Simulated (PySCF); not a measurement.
## Telling isomers of C$_{6}$H$_{8}$N$_{2}$O apart by NMR

[PySCF 2.14: GFN2-xTB geometry; PBE0/pcSseg-1 with gauge-including orbitals; one conformer; isolated molecule; relativity neglected; equivalent nuclei averaged]

Shifts are taken against calculated references (same method and geometry level): 1H (σ = 31.72 ppm) and 13C (σ = 186.93 ppm) against TMS. Where no couplings were computed, multiplicities follow the n + 1 count of equivalent neighbours, and m marks all less simple cases (inequivalent or close neighbours, rings, F or P nearby). Acid and N–H amide carbonyl carbons lie up to 10 ppm further downfield in solution (hydrogen bonding). Shifts are as computed. Against solution values, carbons near 30 ppm lie about +3 ppm off and those near 130 ppm about +5 ppm. Of 1211 compounds with measured shifts, 218 miss one by over three times the rms of a fit or turn the order of signals round; such compounds aren't used in these exercises. OH and NH positions are gas-phase values without hydrogen bonding to other molecules.

(1) Tabulate the signals of `CC(=O)/N=C/C#CCN`, `CNc1ccc[n+]([O-])c1`, `C=N[C@@H]1C=C[C@H]1NC=O`, `C=Cc1n[nH]cc1OC` and their relative energies.

(2) What is the quickest way to tell CC(=O)/N=C/C#CCN from C=N[C@@H]1C=C[C@H]1NC=O?

(3) What is the quickest way to tell CNc1ccc[n+]([O-])c1 from C=Cc1n[nH]cc1OC?

(4) What is the quickest way to tell CC(=O)/N=C/C#CCN from C=Cc1n[nH]cc1OC?

Answers

(1) 
| SMILES | carbon types | δC | δH | E rel. (kcal/mol) |
| --- | --- | --- | --- | --- |
| CC(=O)/N=C/C#CCN | 3×C 1×CH 1×CH2 1×CH3 | 179.9, 138.2, 108.8, 87.7, 36.1, 27.0 | 7.60 (s, 1H), 3.79 (s, 2H), 2.10 (s, 3H), 0.96 (br s, 2H) | 20.3 |
| CNc1ccc[n+]([O-])c1 | 1×C 4×CH 1×CH3 | 151.1, 132.1, 131.9, 123.3, 108.3, 30.5 | 7.61 (d, 1H), 7.43 (s, 1H), 7.03 (m, 1H), 5.93 (d, 1H), 3.20 (br s, 1H), 2.93 (s, 3H) | 2.9 |
| C=N[C@@H]1C=C[C@H]1NC=O | 5×CH 1×CH2 | 160.1, 160.0, 153.0, 142.5, 81.4, 56.0 | 8.27 (d, 1H), 8.17 (d, 1H), 7.62 (d, 1H), 6.85 (m, 1H), 6.27 (m, 1H), 4.96 (br, 1H), 4.91 (m, 1H), 4.42 (m, 1H) | 10.8 |
| C=Cc1n[nH]cc1OC | 2×C 2×CH 1×CH2 1×CH3 | 152.6, 142.9, 131.7, 118.8, 111.3, 58.7 | 8.90 (br s, 1H), 7.00 (m, 1H), 6.82 (s, 1H), 6.60 (m, 1H), 5.48 (m, 1H), 3.87 (s, 3H) | 0.0 |

Energies are electronic energies at PBE0/pcSseg-1 on these geometries, without zero-point or thermal terms, each for the one conformer computed, which needn't be the lowest.

(2) Both give the same number of carbon signals, but DEPT or the intensities differ. The first has an amide carbonyl carbon (C) at 179.9 ppm, the second a C=N carbon (CH2) at 160.0 ppm. Their most deshielded carbons lie at 179.9 and 160.1 ppm. In the proton spectra the most deshielded non-exchanging signals are 7.60 (s, 1H) and 8.27 (d, 1H).

(3) Both give the same number of carbon signals, but DEPT or the intensities differ. The first has a methyl carbon bonded to N (CH3) at 30.5 ppm, the second a terminal =CH2 carbon at 118.8 ppm. Their most deshielded carbons lie at 151.1 and 152.6 ppm. In the proton spectra the most deshielded non-exchanging signals are 7.61 (d, 1H) and 7.00 (m, 1H).

(4) Both give the same number of carbon signals, but DEPT or the intensities differ. The first has a propargylic sp3 CH2 bonded to N at 36.1 ppm, the second a terminal =CH2 carbon at 118.8 ppm. Their most deshielded carbons lie at 179.9 and 152.6 ppm. In the proton spectra the most deshielded non-exchanging signals are 7.60 (s, 1H) and 7.00 (m, 1H).

Time and hardware: 4 timed runs behind this (PBE0/pcSseg-1 NMR shielding; inputs of 17 atoms) took 29 to 55 s of wall time each, on one thread of various Arm Neoverse and Intel Xeon processors (where recorded). Some hosts were shared, so the times are rough.
